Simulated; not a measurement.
Tb+, 64 electrons, occupied as [Xe] 4f9 6s1.

All-electron calculation, Dirac Kohn-Sham, PBE, spin-unpolarised, spherical densities, finite nucleus; open shells fill j = l - 1/2 first; Fermi nuclear charge, rms radius 5.06 fm. Program: a radial shooting solver on a logarithmic mesh with Libxc functionals.

Energy parts (eV):
| part | energy |
|---|---|
| total | -318856.97 |
| kinetic | 348666.78 |
| electron-nucleus | -784513.89 |
| Hartree | 123986.05 |
| exchange-correlation | -6995.92 |

Orbitals (lengths in bohr, moments of r in powers of bohr):
\begin{tabular}{lrrrrr}
orbital & occ. & eigenvalue (eV) & <r^4> & <r^2> & small-component weight \\ \hline
1s1/2 & 2 & -51801.54 & 1.064e-06 & 0.0006317 & 5.88e-02 \\
2s1/2 & 2 & -8587.782 & 0.0001675 & 0.009829 & 1.30e-02 \\
2p1/2 & 2 & -8161.845 & 0.0001034 & 0.007124 & 1.31e-02 \\
2p3/2 & 4 & -7415.265 & 0.0001370 & 0.008354 & 1.21e-02 \\
3s1/2 & 2 & -1909.308 & 0.006467 & 0.06538 & 4.14e-03 \\
3p1/2 & 2 & -1723.967 & 0.005860 & 0.06080 & 4.08e-03 \\
3p3/2 & 4 & -1569.846 & 0.007233 & 0.06780 & 3.81e-03 \\
3d3/2 & 4 & -1250.382 & 0.005196 & 0.05394 & 3.69e-03 \\
3d5/2 & 6 & -1216.756 & 0.005546 & 0.05589 & 3.61e-03 \\
4s1/2 & 2 & -383.0563 & 0.1598 & 0.3312 & 1.32e-03 \\
4p1/2 & 2 & -310.4242 & 0.1815 & 0.3480 & 1.24e-03 \\
4p3/2 & 4 & -276.1347 & 0.2243 & 0.3868 & 1.14e-03 \\
4d3/2 & 4 & -156.5147 & 0.3217 & 0.4434 & 9.69e-04 \\
4d5/2 & 6 & -150.3235 & 0.3448 & 0.4589 & 9.42e-04 \\
4f5/2 & 6 & -9.6731 & 4.303 & 1.103 & 5.35e-04 \\
4f7/2 & 3 & -8.8906 & 4.984 & 1.164 & 5.22e-04 \\
5s1/2 & 2 & -53.7542 & 5.904 & 1.986 & 2.69e-04 \\
5p1/2 & 2 & -34.2813 & 10.31 & 2.560 & 2.10e-04 \\
5p3/2 & 4 & -29.9081 & 13.57 & 2.927 & 1.85e-04 \\
6s1/2 & 1 & -8.7321 & 384.6 & 15.97 & 3.39e-05 \\
\end{tabular}

The highest occupied level is 6s1/2 at -8.732 eV. The density falls to 0.001 e/bohr^3 at r = 4.45 bohr. Summed over all electrons, <r^2> = 55.45 bohr^2, which gives a Langevin (diamagnetic) susceptibility term of -43.9 x 10^-6 cm^3/mol.

The calculation behind this took 0.16 s on one thread (processor not recorded).
